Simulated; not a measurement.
All-electron atom: the nobelium ion No+ in [Rn] 5f14 7p1 (not the ground configuration).

Calculated with a radial shooting solver on a logarithmic mesh with Libxc functionals: scalar-relativistic Kohn-Sham, PBE, spin-polarised, spherical densities, finite nucleus; open shells are filled with parallel spins first (spin-orbit coupling, left out, can overturn this in heavy ions); Fermi nuclear charge, rms radius 5.9 fm (estimated from 0.836 A^(1/3) + 0.57 fm).

Energy parts (hartree):
total: -36541.2349
kinetic: 45155.6670
electron-nucleus: -94502.8679
Hartree: 13377.3326
exchange-correlation: -571.3666

Orbitals (lengths in bohr, moments of r in powers of bohr; r(max) is where P^2 peaks):
1s up: occ. 1; eigenvalue (hartree) -5510.447; r(max) 0.006633; <r> 0.01161
1s down: occ. 1; eigenvalue (hartree) -5510.447; r(max) 0.006633; <r> 0.01161
2s up: occ. 1; eigenvalue (hartree) -1073.867; r(max) 0.04084; <r> 0.04870
2s down: occ. 1; eigenvalue (hartree) -1073.867; r(max) 0.04084; <r> 0.04870
2p up: occ. 3; eigenvalue (hartree) -854.9715; r(max) 0.03612; <r> 0.04691
2p down: occ. 3; eigenvalue (hartree) -854.9715; r(max) 0.03612; <r> 0.04691
3s up: occ. 1; eigenvalue (hartree) -279.8801; r(max) 0.1166; <r> 0.1261
3s down: occ. 1; eigenvalue (hartree) -279.8801; r(max) 0.1166; <r> 0.1261
3p up: occ. 3; eigenvalue (hartree) -220.4957; r(max) 0.1221; <r> 0.1329
3p down: occ. 3; eigenvalue (hartree) -220.4957; r(max) 0.1221; <r> 0.1329
3d up: occ. 5; eigenvalue (hartree) -176.9978; r(max) 0.1004; <r> 0.1216
3d down: occ. 5; eigenvalue (hartree) -176.9978; r(max) 0.1004; <r> 0.1216
4s up: occ. 1; eigenvalue (hartree) -75.51729; r(max) 0.2585; <r> 0.2703
4s down: occ. 1; eigenvalue (hartree) -75.51721; r(max) 0.2585; <r> 0.2703
4p up: occ. 3; eigenvalue (hartree) -56.20682; r(max) 0.2815; <r> 0.2959
4p down: occ. 3; eigenvalue (hartree) -56.20673; r(max) 0.2815; <r> 0.2959
4d up: occ. 5; eigenvalue (hartree) -39.62694; r(max) 0.2839; <r> 0.3056
4d down: occ. 5; eigenvalue (hartree) -39.62685; r(max) 0.2839; <r> 0.3056
4f up: occ. 7; eigenvalue (hartree) -23.07666; r(max) 0.2421; <r> 0.2945
4f down: occ. 7; eigenvalue (hartree) -23.07659; r(max) 0.2421; <r> 0.2945
5s up: occ. 1; eigenvalue (hartree) -17.66752; r(max) 0.5236; <r> 0.5456
5s down: occ. 1; eigenvalue (hartree) -17.66743; r(max) 0.5236; <r> 0.5456
5p up: occ. 3; eigenvalue (hartree) -11.43975; r(max) 0.5884; <r> 0.6212
5p down: occ. 3; eigenvalue (hartree) -11.43973; r(max) 0.5884; <r> 0.6212
5d up: occ. 5; eigenvalue (hartree) -5.71273; r(max) 0.6544; <r> 0.7161
5d down: occ. 5; eigenvalue (hartree) -5.71265; r(max) 0.6544; <r> 0.7161
6s up: occ. 1; eigenvalue (hartree) -2.66945; r(max) 1.097; <r> 1.206
6s down: occ. 1; eigenvalue (hartree) -2.66835; r(max) 1.097; <r> 1.206
6p up: occ. 3; eigenvalue (hartree) -1.27086; r(max) 1.352; <r> 1.556
6p down: occ. 3; eigenvalue (hartree) -1.26855; r(max) 1.351; <r> 1.553
5f up: occ. 7; eigenvalue (hartree) -0.54132; r(max) 0.7847; <r> 1.051
5f down: occ. 7; eigenvalue (hartree) -0.54044; r(max) 0.7846; <r> 1.049
7p up: occ. 1; eigenvalue (hartree) -0.23539; r(max) 4.248; <r> 4.742

The highest occupied level is 7p up at -6.405 eV. The density falls to 0.001 e/bohr^3 at r = 4.70 bohr. The electron density at the nucleus is 1.636e+07 e/bohr^3 (large components only). The spin density at the nucleus is -1.527 e/bohr^3 (1s -0.234, 2s 0.096, 3s 0.163, 4s -0.024, 5s 0.342, 6s -1.869).

Timing: the run behind this took 0.36 s on one thread (processor not recorded).
